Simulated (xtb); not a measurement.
A lone Pt atom, held in the closed-shell 5d¹⁰ singlet; the free atom's true ground state is a triplet (GFN-xTB shapes and energies of metal compounds can be far from the true ones).

Input for xtb:
```
$ xtb mol.xyz --gfn 1 --chrg 0 --uhf 0 --json

# file mol.xyz
1

Pt     0.00000000     0.00000000     0.00000000
```

**Question.** Give the total energy at the level GFN1-xTB.

**Answer.** -4.2490 Eh
